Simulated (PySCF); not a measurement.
A side-by-side comparison of computed properties.

First species: 3-bromothiophene, C4H3BrS.
SMILES: `Brc1ccsc1`

Second species: C₄H₃BF₂S.
SMILES: `FB(F)c1ccsc1`

Levels: CAM-B3LYP/def2-SVPD for dipole moment, HOMO energy, LUMO energy, HOMO–LUMO gap, static isotropic polarisability and electronic spatial extent ⟨r²⟩ about the centre of nuclear charge; TDDFT CAM-B3LYP/def2-SVPD for lowest singlet excitation; TDA CAM-B3LYP/def2-SVPD for lowest triplet excitation (Tamm–Dancoff); ΔSCF CAM-B3LYP/def2-SVPD for vertical ionisation energy; PBE0-D3(BJ)/def2-SVP for rotational constant A and rotational constant C. Geometries: PBE0-D3(BJ)/def2-SVP. Each species is one conformer at its optimised geometry, gas phase, non-relativistic unless stated; the electronic structure was computed with PySCF and density fitting.

The conformers computed, where there is a choice (atom-mapped SMILES and torsion angles):
- `[F:1][B:2]([F:3])[c:4]1[cH:5][cH:6][s:7][cH:8]1`: F1–B2–C4–C5 180°

Values for the first species:

- Dipole moment: 1.29 D
- HOMO energy: -8.18 eV
- LUMO energy: 0.23 eV
- HOMO–LUMO gap: 8.41 eV
- Lowest singlet excitation: 5.50 eV
- Lowest triplet excitation (Tamm–Dancoff): 3.71 eV
- Static isotropic polarisability: 84.1 au
- Vertical ionisation energy: 8.94 eV
- Electronic spatial extent ⟨r²⟩ about the centre of nuclear charge: 1202 bohr²
- Rotational constant A: 7.102 GHz
- Rotational constant C: 0.824 GHz

Task: Estimate the same properties for the second species, and the change in each.

Result: 
| property | first | second | second less first |
| --- | --- | --- | --- |
| dipole moment | 1.29 D | 2.09 D | +0.80 D |
| HOMO energy | -8.18 eV | -8.66 eV | -0.48 eV |
| LUMO energy | 0.23 eV | -0.32 eV | -0.55 eV |
| HOMO–LUMO gap | 8.41 eV | 8.34 eV | -0.07 eV |
| lowest singlet excitation | 5.50 eV | 5.38 eV | -0.12 eV |
| lowest triplet excitation (Tamm–Dancoff) | 3.71 eV | 3.64 eV | -0.07 eV |
| static isotropic polarisability | 84.1 au | 75.3 au | -8.8 au |
| vertical ionisation energy | 8.94 eV | 9.40 eV | +0.46 eV |
| electronic spatial extent ⟨r²⟩ about the centre of nuclear charge | 1202 bohr² | 1199 bohr² | -3 bohr² |
| rotational constant A | 7.102 GHz | 4.237 GHz | -2.865 GHz |
| rotational constant C | 0.824 GHz | 0.838 GHz | +0.014 GHz |

On the first: The dipole matches unit charges of opposite sign 0.27 Å apart (1 e·Å = 4.8032 D). The 10 singlets span 5.50 to 7.07 eV, and their oscillator strengths add up to 0.53. The calculation is non-relativistic and has no spin–orbit coupling, an omission that weighs most on bromine.

On the second: The polarisability is 11.16 Å³ as a volume (1 au = 0.148185 Å³), or 1.14 au for each of the 66 electrons.

Wall times with 9 to 11 atoms in the input: PBE0-D3(BJ)/def2-SVP geometry optimisation (2 runs), 56 to 67 s each; TDDFT CAM-B3LYP/def2-SVPD (2 runs), 96 s to 2.1 min each. They ran on one thread of Intel Xeon Platinum 8488C (where recorded). The times give a sense of scale, and aren't a controlled comparison. Some hosts were shared with other jobs, which can slow a run.
